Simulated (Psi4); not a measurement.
Here is a job for Psi4.
```
memory 2 GB

molecule {
-1 2
  N    -0.00000000   -0.00000000   -1.03321469
  P     0.00000000    0.00000000    0.48216685
}

set basis pcseg-1
set reference uks

energy('b3lyp')
print_variables()
```

### Question
Predict the number of basis functions from B3LYP/pcseg-1 run with Psi4 1.11.

### Answer
32

### Question
What <S^2> does B3LYP/pcseg-1 give?

### Answer
0.754

A gas-phase anion may not be bound at this level; its values then depend on the basis.

These values belong to the state on which the SCF converged, which isn't shown to be the lowest.
